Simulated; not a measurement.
Energy difference R1 + R2 → P1 + P2, each structure at its B3LYP-D3(BJ)/def2-SVP stationary point, reached from a drawn start (curvature not checked).
R1: C5H14O2Si (SMILES CCO[SiH](C)OCC), charge 0, multiplicity 1.
P1, C3H9O2Si (SMILES CCO[SiH](C)[O]) (charge 0, multiplicity 2):
```xyz
15

C      2.569     0.150     0.111
C      1.128     0.057    -0.352
O      0.282    -0.134     0.772
Si    -1.297    -0.639     0.705
C     -2.367     0.489    -0.358
O     -1.499    -2.124    -0.045
H      2.869    -0.779     0.620
H      3.243     0.314    -0.745
H      2.692     0.984     0.819
H      1.008    -0.780    -1.065
H      0.838     0.983    -0.885
H     -1.735    -0.704     2.121
H     -3.429     0.213    -0.287
H     -2.061     0.446    -1.414
H     -2.240     1.524     0.002
```
P2: C2H6 (SMILES CC), charge 0, multiplicity 1.
R2: H atom, charge 0, multiplicity 2.

P less R. No zero-point or thermal terms; singlets are restricted closed shells; open shells are unrestricted. One arrangement of each flexible species, with no search for the lowest.

Correlated levels freeze the cores. CBS: X⁻³ extrapolation of the correlation energy, Hartree–Fock from the larger set.

Run with an electronic-structure code (Gaussian orbitals). All values are computed, each at the level named.

PBE/def2-TZVPP gives -53.1 kJ/mol for the reaction energy.

Question: How do the other levels lie against it? Give each less PBE: r2SCAN/def2-TZVPP, B3LYP/def2-TZVPP, wB97M-V/def2-TZVPP, MP2/CBS(cc-pV(T+d)Z, cc-pV(Q+d)Z), MP2/CBS(cc-pV(T+d)Z, cc-pV(Q+d)Z) + ΔCCSD(T)/cc-pV(D+d)Z.

Answer: r2SCAN/def2-TZVPP -5.5; B3LYP/def2-TZVPP -18.4; wB97M-V/def2-TZVPP 11.7; MP2/CBS(cc-pV(T+d)Z, cc-pV(Q+d)Z) 58.2; MP2/CBS(cc-pV(T+d)Z, cc-pV(Q+d)Z) + ΔCCSD(T)/cc-pV(D+d)Z 19.7 kJ/mol. 3 of 5 lie above PBE; the widest gap is to MP2/CBS(cc-pV(T+d)Z, cc-pV(Q+d)Z).

The program is a quantum-chemistry and plane-wave code.
